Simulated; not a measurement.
Reaction (ligand exchange at a B–N bond): `CB(Cl)N([SiH3])[SiH3]` + HCl → `CB(Cl)Cl` + `[SiH3]N[SiH3]`

Isolated molecules relaxed with PBE0-D4/def2-TZVP; ΔE leaves out vibrations. CCSD(T)/CBS adds triple-zeta CCSD(T) − MP2 to the extrapolated MP2 energy (def2 sets, frozen cores). This one scheme is used for every species. Functionals use def2-TZVPP. B3LYP here is the variant with VWN-RPA as its local correlation; programs differ in this. One conformer a species, not always the lowest.

```json
{"level": "BLYP-D4", "ΔE (kcal/mol)": "5.6", "difference from CCSD(T)/CBS": "-0.6"}
{"level": "PBE0-D4", "ΔE (kcal/mol)": "5.4", "difference from CCSD(T)/CBS": "-0.8"}
{"level": "r2SCAN0-D4", "ΔE (kcal/mol)": "4.9", "difference from CCSD(T)/CBS": "-1.3"}
{"level": "B2PLYP", "ΔE (kcal/mol)": "3.6", "difference from CCSD(T)/CBS": "-2.6"}
{"level": "BLYP", "ΔE (kcal/mol)": "0.9", "difference from CCSD(T)/CBS": "-5.3"}
{"level": "B3LYP", "ΔE (kcal/mol)": "1.9", "difference from CCSD(T)/CBS": "-4.3"}
{"level": "r2SCAN0", "ΔE (kcal/mol)": "4.0", "difference from CCSD(T)/CBS": "-2.2"}
{"level": "LC-ωPBE", "ΔE (kcal/mol)": "3.7", "difference from CCSD(T)/CBS": "-2.5"}
{"level": "RPA@PBE/def2-TZVPP", "ΔE (kcal/mol)": "6.4", "difference from CCSD(T)/CBS": "0.2"}
{"level": "CCSD/CBS(def2)", "ΔE (kcal/mol)": "5.5", "difference from CCSD(T)/CBS": "-0.7"}
{"level": "CCSD(T)/CBS", "ΔE (kcal/mol)": "6.2", "difference from CCSD(T)/CBS": "0"}
```

Largest T1 diagnostic among the species: 0.012.

In def2-TZVPP, CCSD(T) changes the Hartree–Fock value by +5.5 kcal/mol (the triples alone add +0.7 kcal/mol) and MP2 changes it by +5.2 kcal/mol. Leaving LDA and LC-ωPBE aside and taking each functional with its dispersion term where it has one, the values, not all of them listed here, spread over 2.3 kcal/mol, from B97M-V to BHLYP-D4. LDA lies +4.5 kcal/mol from PBE without D4. The D4 term adds +3.7 kcal/mol with B3LYP and +2.2 kcal/mol with PBE0; it sums over pairs of atoms, weighted by their polarisabilities, and B3LYP, whose exchange is more repulsive, gets the larger term.

CCSD(T)/CBS has its own doubt, a few kJ/mol and more with outer-core shells, so smaller differences from it don't rank the levels.

Wall-clock times of runs on species here (2 to 15 atoms): BLYP-D4/def2-TZVPP single point (4 runs), 0.2 to 8.5 s each on 2 to 4 threads, plus one NVIDIA H100 GPU for one of the runs; LC-wPBE/def2-TZVPP single point (3 runs), 1.5 to 15 s each on 2 to 4 threads, plus one NVIDIA H100 GPU for one of the runs; B97M-V/def2-TZVPP single point (4 runs), 0.7 to 23 s each on 2 to 4 threads, plus one NVIDIA H100 GPU for one of the runs; PBE0-D4/def2-TZVP vibrational analysis (4 runs), 1.5 s to 5.3 min each on 2 to 4 threads, plus one NVIDIA H100 GPU for one of the runs. The processor was Arm Neoverse V1 (where recorded). Some hosts and some GPUs were shared with other jobs. The program was a development build.
